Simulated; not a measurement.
Relaxation of C3H10Ge (intended: SMILES C[CH](C)[GeH3]; force-field geometry of the drawing). Method: PBE0/def2-TZVP, restricted as run.

Input:
```yaml
crystal:
  periodic: [false, false, false]
  atoms:
    - { symbol: C, position_ang: [-0.6089, 1.2494, -0.6328] }
    - { symbol: C, position_ang: [-0.2445, 0.1705, 0.3861] }
    - { symbol: C, position_ang: [-1.0391, -1.1107, 0.1369] }
    - { symbol: Ge, position_ang: [1.6706, -0.2074, 0.2977] }
    - { symbol: H, position_ang: [-1.692, 1.4873, -0.567] }
    - { symbol: H, position_ang: [-0.3765, 0.908, -1.6644] }
    - { symbol: H, position_ang: [-0.0357, 2.1775, -0.4236] }
    - { symbol: H, position_ang: [-0.4765, 0.5454, 1.4062] }
    - { symbol: H, position_ang: [-2.1283, -0.9063, 0.2136] }
    - { symbol: H, position_ang: [-0.8187, -1.5177, -0.8733] }
    - { symbol: H, position_ang: [-0.7744, -1.8751, 0.8981] }
    - { symbol: H, position_ang: [2.0329, -1.28, 1.3562] }
    - { symbol: H, position_ang: [2.4653, 1.0924, 0.5825] }
    - { symbol: H, position_ang: [2.0257, -0.7333, -1.1164] }
basis:
  gaussian: { orbitals: def2-TZVP }
hamiltonian:
  xc: pbe0
magnetization:
  spin_polarized: false
relax:
  f_tol: 0.004
  max_steps: 150
  escape_saddle: false
```

Output:

```
[...]
integrals: 0.13 GiB planned
1381 factors; their error is unknown
mean field: 1.26 GiB planned
mean field evaluation 1: about -59772.4223 eV, gradient 6.5e1 eV
mean field evaluation 2: about -59763.7774 eV, gradient 8.5e1 eV
mean field evaluation 4: about -59781.9470 eV, gradient 4.2e0 eV
mean field evaluation 8: about -59781.9841 eV, gradient 3.0e-2 eV
mean field evaluation 16: about -59782.2349 eV, gradient 6.8e-5 eV
mean field -59782.23487656 eV, -2196.9566098593 hartree, gradient 1.0e-5 eV, S^2 0.000000; 0 other end points of the search recorded, 0 dependent functions left out
the calculation of the forces begins
reference -59782.23491157 eV, -2196.9566111460 hartree; 30, 30 occupied and 171, 171 virtual orbitals, 1381 factors
relax step   1: F+E_penalty+E_count = -59782.23487656 eV  Δ(F+E_penalty+E_count) = +0.000e0 eV  max|allowed force component| = 5.259e-1 eV/Å  Δτ_max = 0.0000 Å  (27 SCF iters, accepted)
these checks for a lower state are left out or cut short: starts, cluster_reference, orbital_swaps, neighbouring_geometries, increment
integrals: 0.13 GiB planned
1381 factors; their error is unknown
mean field: 1.26 GiB planned
mean field -59782.28777558 eV, -2196.9585538623 hartree, gradient 9.5e-6 eV, S^2 0.000000; 0 other end points of the search recorded, 0 dependent functions left out
the calculation of the forces begins
reference -59782.28781065 eV, -2196.9585551513 hartree; 30, 30 occupied and 171, 171 virtual orbitals, 1381 factors
relax step   2: F+E_penalty+E_count = -59782.28777558 eV  Δ(F+E_penalty+E_count) = -5.290e-2 eV  max|allowed force component| = 2.209e-1 eV/Å  Δτ_max = 0.0578 Å  (30 SCF iters, accepted)
these checks for a lower state are left out or cut short: starts, cluster_reference, orbital_swaps, neighbouring_geometries, increment
integrals: 0.13 GiB planned
1381 factors; their error is unknown
mean field: 1.26 GiB planned
mean field evaluation 32: about -59782.2935 eV, gradient 9.3e-6 eV
mean field -59782.29345795 eV, -2196.9587626858 hartree, gradient 9.3e-6 eV, S^2 0.000000; 0 other end points of the search recorded, 0 dependent functions left out
the calculation of the forces begins
reference -59782.29349292 eV, -2196.9587639711 hartree; 30, 30 occupied and 171, 171 virtual orbitals, 1381 factors
relax step   3: F+E_penalty+E_count = -59782.29345795 eV  Δ(F+E_penalty+E_count) = -5.682e-3 eV  max|allowed force component| = 6.640e-2 eV/Å  Δτ_max = 0.0157 Å  (31 SCF iters, accepted)
these checks for a lower state are left out or cut short: starts, cluster_reference, orbital_swaps, neighbouring_geometries, increment
integrals: 0.13 GiB planned
1381 factors; their error is unknown
mean field: 1.26 GiB planned
mean field -59782.29372916 eV, -2196.9587726525 hartree, gradient 9.4e-6 eV, S^2 0.000000; 0 other end points of the search recorded, 0 dependent functions left out
the calculation of the forces begins
reference -59782.29376414 eV, -2196.9587739380 hartree; 30, 30 occupied and 171, 171 virtual orbitals, 1381 factors
relax step   4: F+E_penalty+E_count = -59782.29372916 eV  Δ(F+E_penalty+E_count) = -2.712e-4 eV  max|allowed force component| = 3.196e-2 eV/Å  Δτ_max = 0.0056 Å  (32 SCF iters, accepted)
these checks for a lower state are left out or cut short: starts, cluster_reference, orbital_swaps, neighbouring_geometries, increment
integrals: 0.13 GiB planned
1381 factors; their error is unknown
mean field: 1.26 GiB planned
mean field -59782.29377791 eV, -2196.9587744441 hartree, gradient 9.4e-6 eV, S^2 0.000000; 0 other end points of the search recorded, 0 dependent functions left out
the calculation of the forces begins
reference -59782.29381291 eV, -2196.9587757301 hartree; 30, 30 occupied and 171, 171 virtual orbitals, 1381 factors
relax step   5: F+E_penalty+E_count = -59782.29377791 eV  Δ(F+E_penalty+E_count) = -4.875e-5 eV  max|allowed force component| = 8.842e-3 eV/Å  Δτ_max = 0.0077 Å  (32 SCF iters, accepted)
these checks for a lower state are left out or cut short: starts, cluster_reference, orbital_swaps, neighbouring_geometries, increment
integrals: 0.13 GiB planned
1381 factors; their error is unknown
mean field: 1.26 GiB planned
mean field -59782.29378869 eV, -2196.9587748404 hartree, gradient 9.4e-6 eV, S^2 0.000000; 0 other end points of the search recorded, 0 dependent functions left out
the calculation of the forces begins
reference -59782.29382369 eV, -2196.9587761265 hartree; 30, 30 occupied and 171, 171 virtual orbitals, 1381 factors
relax step   6: F+E_penalty+E_count = -59782.29378869 eV  Δ(F+E_penalty+E_count) = -1.078e-5 eV  max|allowed force component| = 4.254e-3 eV/Å  Δτ_max = 0.0012 Å  (32 SCF iters, accepted)
these checks for a lower state are left out or cut short: starts, cluster_reference, orbital_swaps, neighbouring_geometries, increment
integrals: 0.13 GiB planned
1381 factors; their error is unknown
mean field: 1.26 GiB planned
mean field -59782.29379168 eV, -2196.9587749502 hartree, gradient 9.4e-6 eV, S^2 0.000000; 0 other end points of the search recorded, 0 dependent functions left out
the calculation of the forces begins
reference -59782.29382668 eV, -2196.9587762363 hartree; 30, 30 occupied and 171, 171 virtual orbitals, 1381 factors
relax step   7: F+E_penalty+E_count = -59782.29379168 eV  Δ(F+E_penalty+E_count) = -2.988e-6 eV  max|allowed force component| = 6.417e-4 eV/Å  Δτ_max = 0.0007 Å  (31 SCF iters, accepted)
integrals: 0.13 GiB planned
1381 factors; their error is unknown
mean field: 1.26 GiB planned
mean field evaluation 64: about -59782.2938 eV, gradient 2.3e-4 eV
mean field -59782.29379168 eV, -2196.9587749502 hartree, gradient 9.4e-6 eV, S^2 0.000000; 1 other end points of the search recorded, 0 dependent functions left out
the calculation of the forces begins
reference -59782.29382668 eV, -2196.9587762363 hartree; 30, 30 occupied and 171, 171 virtual orbitals, 1381 factors
Total energy: -59782.29382668 eV, -2196.9587762363 hartree
Atom 0 at    -0.620117     1.253971    -0.628215 Å, force    -0.000023     0.000031     0.000053 eV/Å
Atom 1 at    -0.245486     0.164963     0.368618 Å, force    -0.000048    -0.000201    -0.000642 eV/Å
Atom 2 at    -1.050629    -1.107980     0.142075 Å, force    -0.000026     0.000015     0.000058 eV/Å
Atom 3 at     1.689134    -0.206261     0.311580 Å, force    -0.000001    -0.000016    -0.000051 eV/Å
Atom 4 at    -1.690490     1.480220    -0.572605 Å, force     0.000056     0.000014     0.000106 eV/Å
Atom 5 at    -0.408424     0.941365    -1.655510 Å, force    -0.000035    -0.000080     0.000083 eV/Å
Atom 6 at    -0.075729     2.183985    -0.446378 Å, force     0.000105     0.000117     0.000051 eV/Å
Atom 7 at    -0.443836     0.531685     1.382244 Å, force    -0.000240     0.000025    -0.000057 eV/Å
Atom 8 at    -2.125166    -0.904575     0.205135 Å, force     0.000059     0.000033     0.000100 eV/Å
Atom 9 at    -0.858451    -1.527652    -0.850303 Å, force     0.000001     0.000119     0.000018 eV/Å
Atom 10 at    -0.816515    -1.880239     0.879065 Å, force     0.000067    -0.000093     0.000120 eV/Å
Atom 11 at     2.071529    -1.271511     1.357527 Å, force     0.000052     0.000027     0.000078 eV/Å
Atom 12 at     2.499113     1.074372     0.592471 Å, force     0.000048     0.000008     0.000084 eV/Å
Atom 13 at     2.074966    -0.732344    -1.085904 Å, force    -0.000015     0.000002    -0.000003 eV/Å
Dipole moment:    -0.178021     0.039384     0.021267 e Å
```

Vibrations at the relaxed geometry, end of the output:

```
Atom 6 at    -0.075729     2.183985    -0.446378 Å, force     0.000106     0.000119     0.000051 eV/Å
Atom 7 at    -0.443836     0.531685     1.382244 Å, force    -0.000242     0.000025    -0.000057 eV/Å
Atom 8 at    -2.125166    -0.904575     0.205135 Å, force     0.000060     0.000032     0.000101 eV/Å
Atom 9 at    -0.858451    -1.527652    -0.850303 Å, force     0.000001     0.000117     0.000017 eV/Å
Atom 10 at    -0.816515    -1.880239     0.879065 Å, force     0.000067    -0.000095     0.000121 eV/Å
Atom 11 at     2.071529    -1.271511     1.357527 Å, force     0.000052     0.000026     0.000079 eV/Å
Atom 12 at     2.499113     1.074372     0.592471 Å, force     0.000048     0.000008     0.000085 eV/Å
Atom 13 at     2.074966    -0.732344    -1.085904 Å, force    -0.000024     0.000003    -0.000005 eV/Å
Dipole moment:    -0.178022     0.039384     0.021267 e Å
Vibrations: 113.11 209.63 220.77 233.12 267.91 353.00 511.95 557.25 612.29 827.16 881.56 881.71 908.13 926.62 984.02 1030.39 1125.90 1186.69 1252.59 1332.41 1395.38 1413.97 1477.50 1486.80 1496.22 1498.27 2131.23 2137.15 2139.72 3027.98 3030.00 3042.99 3091.98 3094.56 3112.73 3114.94 cm⁻¹, zero-point energy 3.168268 eV
```

Outcome: the intended bonds are there; minimum. The multiplicity was held at 1; other spin states were not compared, and one may lie lower. Bonds are judged by distance (1.2 times the sum of covalent radii, 1.32 for bridging hydrogen, 1.5 where pieces are held stiffly; atoms across a flat four-ring of two O, N, S or halogen bridges, and doubly bridged s-block atoms, are not joined).
